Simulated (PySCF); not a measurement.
**Ra⁺ (radium, charge +1) across methods**

[Rn] 6d1, 2D determinant (an excited configuration). All numbers are calculated (PySCF 2.14, scalar relativity by spin-free X2C-1e, in aug-cc-pVDZ-X2C).

```json
{"method": "MN15", "E (hartree)": "-24995.11", "mean ε 6p α (eV)": "-24.104", "mean ε 6p β (eV)": "-23.779", "mean ε 6d α (eV)": "-6.997", "Σ⟨r²⟩ (bohr²)": "75.14", "⟨S²⟩": "0.750"}
{"method": "r2SCAN", "E (hartree)": "-24978.32", "mean ε 6p α (eV)": "-22.100", "mean ε 6p β (eV)": "-21.870", "mean ε 6d α (eV)": "-6.216", "Σ⟨r²⟩ (bohr²)": "75.29", "⟨S²⟩": "0.751"}
{"method": "PBE", "E (hartree)": "-24978.63", "mean ε 6p α (eV)": "-21.703", "mean ε 6p β (eV)": "-21.458", "mean ε 6d α (eV)": "-6.165", "Σ⟨r²⟩ (bohr²)": "75.50", "⟨S²⟩": "0.750"}
{"method": "r2SCAN0", "E (hartree)": "-24977.99", "mean ε 6p α (eV)": "-23.498", "mean ε 6p β (eV)": "-23.214", "mean ε 6d α (eV)": "-6.777", "Σ⟨r²⟩ (bohr²)": "75.23", "⟨S²⟩": "0.751"}
{"method": "PBEsol", "E (hartree)": "-24971.64", "mean ε 6p α (eV)": "-21.741", "mean ε 6p β (eV)": "-21.502", "mean ε 6d α (eV)": "-6.132", "Σ⟨r²⟩ (bohr²)": "75.36", "⟨S²⟩": "0.750"}
{"method": "PBE0", "E (hartree)": "-24978.21", "mean ε 6p α (eV)": "-23.245", "mean ε 6p β (eV)": "-22.939", "mean ε 6d α (eV)": "-6.735", "Σ⟨r²⟩ (bohr²)": "75.35", "⟨S²⟩": "0.750"}
{"method": "UHF", "E (hartree)": "-24971.57250", "mean ε 6p α (eV)": "-26.743", "mean ε 6p β (eV)": "-26.240", "mean ε 6d α (eV)": "-7.846", "Σ⟨r²⟩ (bohr²)": "76.51", "⟨S²⟩": "0.751"}
{"method": "LDA", "E (hartree)": "-24964.00", "mean ε 6p α (eV)": "-21.908", "mean ε 6p β (eV)": "-21.689", "mean ε 6d α (eV)": "-6.127", "Σ⟨r²⟩ (bohr²)": "75.37", "⟨S²⟩": "0.750"}
```

Spin-orbit coupling, absent here, splits the open shell strongly.
